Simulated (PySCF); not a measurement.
C$_{4}$H$_{10}$AlO$_{2}$ (SMILES CC[O][Al+][O]CC), charge +1, singlet, geometry from GFN2-xTB (such geometries of metal compounds can be far from the true shape); PBE0/STO-3G (PySCF).

A correct input:

PySCF was given this input:
```python
from pyscf import gto, scf, dft

mol = gto.M(
    atom='''
Al   -0.00822737    0.03794506   -0.00287840
O    -1.59769997   -0.27851310   -0.17899019
C    -2.64904094   -0.64359554    0.72362310
C    -2.25755280   -0.30057136    2.14420338
H    -3.52604352   -0.07364592    0.40407054
H    -2.83967804   -1.71337710    0.60644694
H    -2.17390254    0.78102768    2.26409564
H    -2.97163523   -0.68578690    2.86928355
H    -1.27488114   -0.76096394    2.34600586
O     1.56413623    0.43331083    0.16724772
C     2.70016484    0.40780944   -0.70573709
C     2.24673363    0.35046993   -2.14798853
H     3.25408716    1.32792305   -0.49921614
H     3.31076948   -0.45932158   -0.44163272
H     1.72877774    1.27191146   -2.41982527
H     3.07837069    0.19351730   -2.83194150
H     1.54777271   -0.49762641   -2.25053307
''',
    basis='sto-3g',
    charge=1,
    verbose=4,
)

mf = dft.RKS(mol)
mf.xc = 'pbe0'
mf.kernel()
```

It converges to -543.87766 Eh.

Edit:
```diff
 mf.xc = 'pbe0'
+mf.disp = 'd3-bj'
 mf.kernel()
```

Problem. What happens when this is run?

Solution. The dispersion key is misspelt. The program stops before any SCF cycle: `ValueError: Unknown dispersion version d3-bj.`.

Edit:
```diff
 mf.xc = 'pbe0'
+mf.grids.level = 0
 mf.kernel()
```

Problem. Predict the outcome of the edited job.

Solution. grids.level = 0 is too coarse. The run ends without an error, but with the wrong result: -543.92624 Eh against -543.87766 Eh for the correct input (-30.49 kcal/mol). Signs: electrons on the grid 62.012 in place of 62.000.

Edit:
```diff
-C    -2.64904094   -0.64359554    0.72362310
+C    -2,64904094   -0.64359554    0.72362310
```

Problem. Predict the outcome of the edited job.

Solution. A coordinate of atom 3 has a decimal comma. The run doesn't converge: `SCF not converged.`.

Edit:
```diff
     basis='sto-3g',
-    charge=1,
 )
```

Problem. What happens when this is run?

Solution. The charge was left out. The program stops before any SCF cycle: `RuntimeError: Electron number 63 and spin 0 are not consistent`.
